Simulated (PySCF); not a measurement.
A PySCF script (with the pyscf-properties extension) for the NMR shieldings of SMILES c1coc(B2CCCC2)c1, C₈H₁₁BO, on a PBE0-D3(BJ)/def2-SVP geometry:

```python
import basis_set_exchange as bse
import numpy as np
from pyscf import gto, dft
from pyscf.prop import nmr

atoms = """
C     3.492020   -0.799389   -0.032854
C     3.412526    0.554044   -0.232864
O     2.146516    0.964726   -0.227914
C     1.335308   -0.124094   -0.020453
B    -0.184090    0.061666    0.022111
C    -0.975411    1.399037   -0.241238
C    -2.419181    1.064631    0.161254
C    -2.578687   -0.433531   -0.117077
C    -1.248167   -1.066925    0.318763
C     2.148599   -1.233175    0.104102
H     4.399291   -1.397504    0.006524
H     4.171844    1.318493   -0.386638
H    -0.559518    2.312240    0.211898
H    -0.910374    1.560804   -1.337582
H    -3.178585    1.675308   -0.353187
H    -2.549458    1.249401    1.242553
H    -3.461451   -0.867665    0.379703
H    -2.720284   -0.590216   -1.201328
H    -1.052354   -2.067875   -0.096916
H    -1.240666   -1.191499    1.421766
H     1.798931   -2.249654    0.275865
"""
names = dict.fromkeys(["C", "O", "B", "H"], "pcSseg-1")
basis = {el: gto.basis.parse(bse.get_basis(n, elements=[el], fmt="nwchem")) for el, n in names.items()}
mol = gto.M(atom=atoms, basis=basis, charge=0, verbose=0)
mf = dft.RKS(mol, xc="CAM-B3LYP")
mf.grids.level = 2
mf.grids.alignment = dft.numint.BLKSIZE   # the property module wants whole blocks of grid points
mf.conv_tol = 1e-9
mf.kernel()

calc = nmr.RKS(mf)   # GIAO
C = mf.mo_coeff
Co = C[:, mf.mo_occ > 0]
resp = mf.gen_response(singlet=True, hermi=2)
def vind(x):   # induced exchange potential for any number of trial vectors
    d = np.einsum("pi,xij,qj->xpq", C, 2 * x.reshape(-1, C.shape[1], Co.shape[1]), Co, optimize=True)
    return np.einsum("xpq,pi,qj->xij", resp(d - d.transpose(0, 2, 1)), C, Co, optimize=True).ravel()
mo1, _ = nmr.rhf.solve_mo1(calc, with_cphf=vind)
sigma = calc.kernel(mo1)
for i, s in enumerate(sigma):   # ppm
    print("%2d %-2s %9.2f" % (i, mol.atom_pure_symbol(i), np.trace(s) / 3))
```

Problem. What does it print?

Solution. 
```
 0 C      63.34
 1 C      24.38
 2 O       6.87
 3 C      12.47
 4 B      23.31
 5 C     155.53
 6 C     152.56
 7 C     152.14
 8 C     155.68
 9 C      43.76
10 H      24.69
11 H      23.65
12 H      29.35
13 H      30.37
14 H      29.36
15 H      29.97
16 H      29.35
17 H      30.01
18 H      29.60
19 H      30.44
20 H      23.89
```

These numbers come from an equivalent density-fitted implementation of the same equations, which agrees with the script to about 0.01 ppm for H and up to a few tenths of a ppm for heavy atoms, so last digits may differ.

Problem. Turn these shieldings into chemical shifts. References, each an isolated molecule treated in the same way: 13C (σref 182.45) and 1H (σref 31.33) vs TMS; 17O (σref 338.55) against H2O; 11B (σref 99.35) against BF3·OEt2.

Solution. Averaging equivalent atoms: C 3: 170.0; C 1: 158.1; C 9: 138.7; C 0: 119.1; C 6/7: 30.1; C 5/8: 26.8; O 2: 331.7; B 4: 76.0; H 11: 7.68; H 20: 7.43; H 10: 6.63; H 14/15/16/17: 1.66; H 12/13/18/19: 1.39 ppm. Unscaled 17O shifts of doubly bonded oxygen tend to come out too high, by tens of ppm or more. Experimental scales use liquid or dissolved standards, which lie at an offset from isolated H2O (liquid H2O: subtract about 36 ppm).

Size and cost of the density-fitted run: 225 basis functions, 57 s wall time on 1 thread of an Arm Neoverse V2, shared host; peak memory 1.4 GiB.
